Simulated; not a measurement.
Po5+, 79 electrons, occupied as [Xe] 4f14 5d10 6s1. All-electron calculation, Dirac Kohn-Sham, AM05, spin-unpolarised, spherical densities, finite nucleus; Fermi nuclear charge, rms radius 5.5628 fm. Program: a radial shooting solver on a logarithmic mesh with Libxc functionals.

Unscreened Slater integrals over Kohn-Sham orbitals (cm^-1). Large and small components are both included.

F0(6s1/2,6s1/2): 107860
F0(6s1/2,5d5/2): 125310
G2(6s1/2,5d5/2): 26870
F0(6s1/2,5d3/2): 126090
G2(6s1/2,5d3/2): 24670
F0(6s1/2,5p3/2): 130130
G1(6s1/2,5p3/2): 12627
F0(5d5/2,5d5/2): 170430
F2(5d5/2,5d5/2): 90147
F4(5d5/2,5d5/2): 60736
F0(5d5/2,5d3/2): 172920
F2(5d5/2,5d3/2): 91354
G2(5d5/2,5d3/2): 91184
G4(5d5/2,5d3/2): 61454
F0(5d5/2,5p3/2): 186410
F2(5d5/2,5p3/2): 96295
G1(5d5/2,5p3/2): 119380
G3(5d5/2,5p3/2): 74693
F0(5d3/2,5d3/2): 175570
F2(5d3/2,5d3/2): 92795
F0(5d3/2,5p3/2): 189870
F2(5d3/2,5p3/2): 99025
G1(5d3/2,5p3/2): 124310
G3(5d3/2,5p3/2): 77813
F0(5p3/2,5p3/2): 209020
F2(5p3/2,5p3/2): 112810

Time and hardware: the run behind this took 0.21 s on one thread of Arm Neoverse N1. The host was shared with other jobs.
